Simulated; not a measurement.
`[SiH3][N]([SiH3])[AlH][Cl]` + `C[O][Al]([OH])[OH]` → `C[O][Al]([OH])[O][SiH3]` + `[SiH3][NH][AlH][Cl]`  (ligand exchange at the Si–N bond)

Computed with an electronic-structure code on PBE0-D4/def2-TZVP structures; ΔE is electronic, products minus reactants. CCSD(T)/CBS is the MP2 limit (def2-TZVPP, def2-QZVPP) plus CCSD(T) − MP2 in def2-TZVPP, frozen cores. Functionals use def2-TZVPP. One conformer a species, not always the lowest.

```tsv
level	ΔE (kcal/mol)
r2SCAN	-13.0
MP2/def2-QZVPP	-12.0
```

What does CCSD(T)/CBS give? (Best estimate.)

The calculation gave: -12.3 kcal/mol. The listed levels differ from it by -0.7, 0.3 kcal/mol.

Largest T1 diagnostic among the species: 0.012.

The D4 term adds +2.3 kcal/mol with B3LYP and +1.2 kcal/mol with PBE0; it sums over pairs of atoms, weighted by their polarisabilities, and B3LYP, whose exchange is more repulsive, gets the larger term. In def2-TZVPP, CCSD(T) changes the Hartree–Fock value by +6.0 kcal/mol (the triples alone add +1.0 kcal/mol) and MP2 changes it by +6.5 kcal/mol.

B3LYP here is the variant with VWN-RPA as its local correlation; programs differ in this.

CCSD(T)/CBS has its own doubt, a few kJ/mol and more with outer-core shells, so smaller differences from it don't rank the levels.

Wall times of runs on species here: PBE0-D4/def2-TZVP vibrational analysis (4 runs), 93 s to 3.2 min each. They ran on 2 to 4 threads of AMD EPYC 7R13 or Arm Neoverse V1, plus one NVIDIA H100 GPU for 2 of the runs. Shared hosts and GPUs; development build.
